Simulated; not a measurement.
The numbers below are computed, except where a source is named.
Og, configuration [Rn] 5f14 6d10 7s1.75 7p6 6f0.25 (fractional occupations, a model configuration).

Level of theory: non-relativistic Kohn-Sham, LDA (Slater exchange, Perdew-Wang correlation), spin-polarised, spherical densities, point nucleus; open shells are filled with parallel spins first (spin-orbit coupling, left out, can overturn this in heavy ions); relativity is left out, which matters for an element this heavy (a radial shooting solver on a logarithmic mesh with Libxc functionals).

Energy parts (eV):
part                       energy
total                 -1260329.21
kinetic                1260067.54
electron-nucleus      -2982030.24
Hartree                 478986.02
exchange-correlation    -17352.53

Orbitals (lengths in bohr, moments of r in powers of bohr; <r^-3> diverges for s and p1/2):
| orbital | occ. | eigenvalue (eV) | <r^-3> |
|---|---|---|---|
| 1s up | 1 | -168363.2 | - |
| 1s down | 1 | -168363.2 | - |
| 2s up | 1 | -30746.17 | - |
| 2s down | 1 | -30746.17 | - |
| 2p up | 3 | -29989.35 | 61100 |
| 2p down | 3 | -29989.35 | 61100 |
| 3s up | 1 | -8457.848 | - |
| 3s down | 1 | -8457.845 | - |
| 3p up | 3 | -8065.829 | 14560 |
| 3p down | 3 | -8065.826 | 14560 |
| 3d up | 5 | -7330.255 | 2718 |
| 3d down | 5 | -7330.252 | 2718 |
| 4s up | 1 | -2481.856 | - |
| 4s down | 1 | -2481.852 | - |
| 4p up | 3 | -2285.396 | 4219 |
| 4p down | 3 | -2285.391 | 4219 |
| 4d up | 5 | -1914.630 | 746.2 |
| 4d down | 5 | -1914.626 | 746.2 |
| 4f up | 7 | -1390.440 | 216.1 |
| 4f down | 7 | -1390.437 | 216.1 |
| 5s up | 1 | -659.6630 | - |
| 5s down | 1 | -659.6553 | - |
| 5p up | 3 | -570.9378 | 1249 |
| 5p down | 3 | -570.9298 | 1249 |
| 5d up | 5 | -408.0048 | 201.7 |
| 5d down | 5 | -407.9960 | 201.7 |
| 5f up | 7 | -194.3050 | 47.47 |
| 5f down | 7 | -194.2947 | 47.48 |
| 6s up | 1 | -134.5544 | - |
| 6s down | 1 | -134.5330 | - |
| 6p up | 3 | -101.9014 | 291.0 |
| 6p down | 3 | -101.8759 | 291.1 |
| 6d up | 5 | -47.3897 | 36.67 |
| 6d down | 5 | -47.3456 | 36.71 |
| 7s up | 1 | -16.9400 | - |
| 7s down | 0.75 | -16.8161 | - |
| 7p up | 3 | -9.1897 | 37.17 |
| 7p down | 3 | -9.0839 | 36.95 |
| 6f up | 0.25 | -0.1872 | 0.00002475 |
| 6f down | 0 | -0.1703 | 0.00002440 |

The highest occupied level is 6f up at -0.187 eV. Spin moment in Bohr magnetons: 0.5. The density falls to 0.001 e/bohr^3 at r = 4.84 bohr. Summed over all electrons, <r^2> = 505.6 bohr^2, which gives a Langevin (diamagnetic) susceptibility term of -400 x 10^-6 cm^3/mol. Virial ratio -V/T = 2.00021. The spin density at the nucleus is 13.75 e/bohr^3 (1s 0.02, 2s 0.00, 3s 0.00, 4s 0.00, 5s -0.01, 6s -0.04, 7s 13.77).

The run behind this took 0.48 s of wall time on one thread (processor not recorded).
